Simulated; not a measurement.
Basis sets compared for diborane 1,1-di Et (C₄H₁₄B₂). Charge 0, multiplicity 1. Geometry B3LYP-D4/def2-SVP. The program on 4 threads of Intel Xeon on a shared host; times are rough, and most runs start from earlier orbitals.

```xyz
20

B     0.213    0.313    0.020
B     2.016    0.370    0.118
C    -0.641   -0.629    0.973
C     0.090   -1.464    2.028
C    -0.495    1.241   -1.060
C    -1.344    0.465   -2.080
H     1.105    1.050    0.754
H     2.616   -0.300    0.915
H     2.591    1.107   -0.641
H     1.227   -0.406   -0.566
H    -1.400    0.015    1.460
H    -1.238   -1.294    0.320
H    -0.610   -2.068    2.628
H     0.812   -2.157    1.568
H     0.659   -0.829    2.726
H     0.246    1.861   -1.592
H    -1.148    1.951   -0.517
H    -1.816    1.136   -2.815
H    -2.152   -0.104   -1.592
H    -0.733   -0.259   -2.646
```

Another isomer (singlet) lies 0.91 eV lower at PBE0-D4/def2-TZVP; other spin states weren't run for this one.

Binding counts from free atoms (B doublet, C triplet, H doublet) in the same basis, without a counterpoise term.

| level | functions | energy (Eh) | HOMO (eV) | LUMO (eV) | binding per atom (eV) | wall time |
| --- | --- | --- | --- | --- | --- | --- |
| PBE-D4/def2-SVP | 154 | -210.0758 | -6.93 | -1.27 | 3.98 | 1.6 s |
| PBE0-D4/def2-SVP | 154 | -210.1362 | -8.33 | -0.30 | 3.96 | 2 s |

Problem. Estimate the rows for PBE-D4/def2-TZVP (with forces), PBE0-D4/def2-TZVP.

Solution. 
```
                         level  functions  energy (Eh)  HOMO (eV)  LUMO (eV)  binding per atom (eV)  wall time
PBE-D4/def2-TZVP (with forces)        270    -210.3040      -7.01      -1.37                   3.95      3.8 s
             PBE0-D4/def2-TZVP        270    -210.3563      -8.35      -0.38                   3.92        7 s
```
